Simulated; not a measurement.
CH₈AlPSi₂, SMILES `[AlH2][PH][SiH]1C[SiH2]1`. Total charge 0; spin multiplicity 1.

```xyz
13

Al    0.095    0.404    1.903
P     2.063    1.324    0.746
Si    0.422    0.988   -0.636
C     0.000   -0.436   -1.739
Si   -1.118   -0.835   -0.240
H    -0.841    1.514    2.540
H     0.477   -0.979    2.581
H     2.536    0.000    0.509
H    -0.490    2.137   -0.850
H    -0.486   -0.187   -2.679
H     0.791   -1.172   -1.874
H    -0.902   -2.219    0.240
H    -2.547   -0.539   -0.501
```

**Question.** Give the diagnostics of a CCSD(T)/def2-TZVPP run (frozen core, the Gaussian-basis code of the program). (Best estimate.)

**Answer.** Computed: T1 = 0.0149, largest single amplitude 0.020, largest double 0.037, (T) share of the correlation energy 4.6 %, 10 CCSD cycles. The RHF solution is stable towards an unrestricted one. T1 lies under the customary mark of 0.02 for closed shells.
